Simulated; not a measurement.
Cost and result up the ladder for cis-Ni(NCS)2(en)2 (C6H16N6NiS2) (31 atoms). Total charge 0; triplet. Geometry: PBE-D4/def2-SVP.

```csv
atom,x (Å),y (Å),z (Å)
C1,1.209,2.561,1.588
C2,1.138,1.084,-2.844
C3,-1.201,0.405,2.433
C4,-2.171,0.954,1.384
C5,1.396,-2.157,-0.969
C6,0.186,-1.981,-1.890
N7,1.581,1.611,0.949
N8,0.355,1.392,-1.984
N9,-0.183,-0.453,1.787
N10,-1.388,1.635,0.349
N11,1.909,-0.829,-0.627
N12,-0.814,-1.095,-1.254
Ni13,0.285,0.442,-0.153
S14,0.577,3.800,2.435
S15,2.225,0.553,-3.934
H16,-0.467,-1.441,1.803
H17,0.710,-0.379,2.291
H18,-1.759,-0.122,3.237
H19,-0.681,1.267,2.901
H20,-2.740,0.123,0.911
H21,-2.917,1.612,1.885
H22,-1.001,2.522,0.721
H23,-1.934,1.873,-0.487
H24,2.369,-0.401,-1.452
H25,2.601,-0.839,0.131
H26,2.146,-2.810,-1.472
H27,1.095,-2.675,-0.031
H28,0.537,-1.492,-2.823
H29,-0.235,-2.971,-2.171
H30,-1.520,-1.640,-0.742
H31,-1.307,-0.549,-1.972
```

The program on 2 threads of AMD EPYC 7R13 on a shared host and a share (18 GiB) of an NVIDIA H100 80GB HBM3. Times are rough, and most runs start from the orbitals of an earlier one. PBE0-D4/def2-TZVP serves as the yardstick here, not as an exact answer. Differences are given only for rows in sets of like size (and for xTB, whose basis is part of the method), since another set adds its own error. Binding counts from free atoms at the same level (C triplet, N quartet, Ni triplet, S triplet, H doublet; other spins of the atoms weren't run), without zero-point energy or a counterpoise term.

B3LYP takes the VWN-RPA correlation. Correlated methods freeze 27 core orbitals; core or outer-core shells of Ni are correlated, in sets that lack core-valence functions. The rows differ in basis, and correlated rows in double-zeta sets carry the largest basis error. Single mean-field runs in def2-TZVP are fitted with def2-universal-jkfit. No other spin state of charge 0 was run. Another isomer (triplet) lies 0.51 eV lower at PBE0-D4/def2-TZVP; other spin states weren't run for this one.

Run but left out: HF/STO-3G (⟨S²⟩ 3.04, where a pure state has 2.00).

Correlated methods converge slowly with the basis, most of all in double-zeta sets.

| level | functions | wall time | binding energy per atom (eV) | difference from PBE0-D4/def2-TZVP (eV) |
| --- | --- | --- | --- | --- |
| PBE-D4/def2-SVP | 315 | 7 s | 4.25 | – |
| MP2/def2-SVP | 315 | 8.5 s | 3.90 | – |
| PBE0-D4/def2-SVP | 315 | 9.5 s | 4.13 | – |
| PBE0-D4/def2-TZVP | 587 | 10 s | 4.06 | 0.00 |
| PBE-D4/def2-TZVP (with forces) | 587 | 11 s | 4.18 | 0.12 |
| B3LYP-D4/def2-TZVP | 587 | 11 s | 4.05 | -0.02 |
| r2SCAN-D4/def2-TZVP | 587 | 15 s | 4.05 | -0.01 |
